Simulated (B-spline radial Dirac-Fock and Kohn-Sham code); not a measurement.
# Binding energies of Rf⁷¹⁺ at several levels of theory

System: Rf⁷¹⁺, 1s2 2s2 2p6 3s2 3p6 3d10 4s2 4p3 (predicted ground configuration).

The density-functional columns are spherical, spin-unpolarised Dirac-Kohn-Sham results without Breit or QED terms: −ε is minus the orbital energy of the initial state and ΔSCF the difference of two total energies. The reference in the last column comes from Dirac-Fock ΔSCF + Breit + QED. All numbers are from a B-spline atomic structure program, in eV; a selection of levels is shown. For the 1s level of heavy atoms much of the gap between ΔSCF and the reference is the Breit and QED part, -1145.5 eV here; for other levels the error of the functional can be larger.

```tsv
level	LDA −ε	LDA ΔSCF	Dirac-Fock
K (1s)	161833.3	162840.3	161678.5
L1 (2s)	35562.4	35796.9	35779.6
L3 (2p3/2)	27472.5	27695.8	27664.6
M1 (3s)	12597.5	12692.4	12750.6
M3 (3p3/2)	10415.3	10502.4	10534.6
M4 (3d3/2)	9810.6	9912.1	9898.2
M5 (3d5/2)	9472.9	9570.0	9566.0
N1 (4s)	6169.4	6218.0	6204.1
N2,3 (4p)	5569.6	5615.7	5600.6
```

Values without a named source are computed, but for edge energies of neutral atoms, which are taken from tables.
